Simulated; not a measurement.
M(CO)(SH) with several metals: binding per atom (eV) at several levels, gas phase, relaxed structures. Core potentials for Ag, Au in the def2 sets, no spin–orbit coupling. Binding counts from free atoms in the multiplicity of their measured ground term, without zero-point energy. Names give formal oxidation states. The structures are stationary points that may keep the symmetry of their start. Correlated methods freeze inner cores and use unrestricted references for open shells.

| species | state | geometry | PBE-D4/def2-SVP | r2SCAN-D4/def2-TZVP | r2SCAN0-D4/def2-TZVP | LC-ωPBE/def2-TZVP | MP2/def2-TZVP | CCSD(T)/def2-TZVPP |
| --- | --- | --- | --- | --- | --- | --- | --- | --- |
| Cu(CO)(SH) (CHCuOS) | singlet | r2SCAN-D4/def2-SVP | 4.19 | 3.97 | 3.74 | 3.85 | 3.95 | 3.76 |
| Au(CO)(SH) (CHAuOS) | singlet | PBE-D4/def2-TZVP | 4.06 | 3.94 | 3.75 | 3.82 | 3.98 | 3.78 |
| Ag(CO)(SH) (CHAgOS) | singlet | B3LYP-D4/def2-TZVP | 3.89 | 3.74 | 3.56 | 3.66 | 3.75 | 3.58 |

Time and hardware: 31 timed runs behind this (inputs of 5 atoms) needed 0.55 s to 6.9 min of wall time each (median 2.6 s), on 4 threads of Arm Neoverse V2. The hosts were shared with other jobs. The program was a development build.
